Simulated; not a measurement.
# Reading a saddle point

A first-order saddle point of CH13N2OSi3, doublet, PBE0-D4/def2-TZVP, with one imaginary mode of 1135i cm⁻¹:

Si1  (0.026, -1.138, 0.062)
N2  (0.707, -0.154, -1.402)
Si3  (0.043, 1.450, -1.721)
N4  (-0.547, 0.053, 1.180)
Si5  (0.355, 0.888, 2.406)
C6  (-1.589, -1.836, -0.674)
H7  (1.682, -0.189, -0.630)
O8  (1.923, -0.497, 0.565)
H9  (0.837, -0.712, -2.238)
H10  (-1.440, 1.437, -1.669)
H11  (0.585, 2.404, -0.730)
H12  (0.470, 1.841, -3.090)
H13  (-1.550, 0.130, 1.262)
H14  (-0.677, 1.560, 3.251)
H15  (1.246, 1.947, 1.870)
H16  (1.139, -0.013, 3.288)
H17  (-2.247, -1.036, -1.034)
H18  (-1.381, -2.511, -1.508)
H19  (-2.125, -2.411, 0.086)
H20  (2.540, -1.214, 0.726)
(Å)

Program: an electronic-structure code. Basis: def2-TZVPP and def2-QZVPP. Cores are frozen in the correlated methods; orbitals are unrestricted. Extrapolation: Hartree–Fock as exp(−7.88 √X), correlation as X^−2.97.

(1) Which contacts change along the imaginary mode, and what lies on either side? (A judgement: the text doesn't fix the answer.)

(2) Which side is lower, and how far does the saddle lie above each? (Judge from chemistry; the value comes from the calculation.)

No T1 diagnostic of these runs exceeds 0.014. ⟨S²⟩ of the unrestricted Hartree–Fock references: 0.75 to 0.76 (a pure state has 0.75).

Results:

(1) By the calculation: The step is CH₁₁N₂Si₃ ([CH3][Si]([NH][SiH3])[NH][SiH3]) + H₂O → CH₈NOSi₂ ([CH3][Si]([OH])[NH][SiH3]) + SiNH₅ ([NH2][SiH3]), with the molecules in contact on both sides. Shortening one way: Si1–O8, N2–H7; lengthening the same way: Si1–N2, H7–O8.
```json
{"pair": "Si1–O8", "one side (Å)": "3.14", "saddle (Å)": "2.07", "other side (Å)": "1.67"}
{"pair": "N2–H7", "one side (Å)": "2.08", "saddle (Å)": "1.24", "other side (Å)": "1.01"}
{"pair": "Si1–N2", "one side (Å)": "1.75", "saddle (Å)": "1.89", "other side (Å)": "3.73"}
{"pair": "H7–O8", "one side (Å)": "0.97", "saddle (Å)": "1.26", "other side (Å)": "2.22"}
```

(2) The calculation gives: The side with Si1–O8, N2–H7 short is lower by 0.378 eV; the saddle lies 1.238 eV above it and 0.860 eV above the other (CCSD(T) at an estimated basis limit (MP2 extrapolated from triple and quadruple zeta, plus CCSD(T) − MP2 in triple zeta); electronic energies).

The step is the kind of ligand exchange by which a precursor binds to a hydroxyl group, or is hydrolysed, in atomic layer deposition of oxides. Here a small cluster stands in for the surface site.

Labels in which every atom is bracketed show which atoms are joined, not bond orders.

For scale, one of the runs: CCSD(T)/def2-TZVPP, 432 basis functions, launched by `dft run in.yaml --threads 4 --pin off --events-out ev --progress --plain --max-ram 46080MiB --backend cuda --devices 0, --max-vram 37GiB`. Time: 2.4 min of wall clock on 4 CPU threads of an AMD EPYC 7R13 and a share of one NVIDIA H100; the host was shared. Peak host memory: 2.1 GiB.
